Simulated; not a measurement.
Removal energies from the francium ion Fr13+, [Xe] 4f14 5d6, by Delta-SCF beside the eigenvalue of the level emptied. Calculated with a radial shooting solver on a logarithmic mesh with Libxc functionals: scalar-relativistic Kohn-Sham, PBEsol, spin-polarised, spherical densities, finite nucleus; Fermi nuclear charge, rms radius of each element as measured or else 0.836 A^(1/3) + 0.57 fm. Open shells are filled with parallel spins first.

\begin{tabular}{lrrr}
removed from & final configuration & Delta-SCF (eV) & -eigenvalue (eV) \\ \hline
5d & [Xe] 4f14 5d5 & 270.04 & 258.84 \\
5p & [Kr] 4d10 4f14 5s2 5p5 5d6 & 364.45 & 351.95 \\
5s & [Kr] 4d10 4f14 5s1 5p6 5d6 & 447.50 & 433.88 \\
4f & [Xe] 4f13 5d6 & 488.78 & 466.62 \\
\end{tabular}

Run times: 5 timed runs behind this took 0.25 to 0.26 s of wall time each (median 0.25 s), on one thread (processor not recorded).
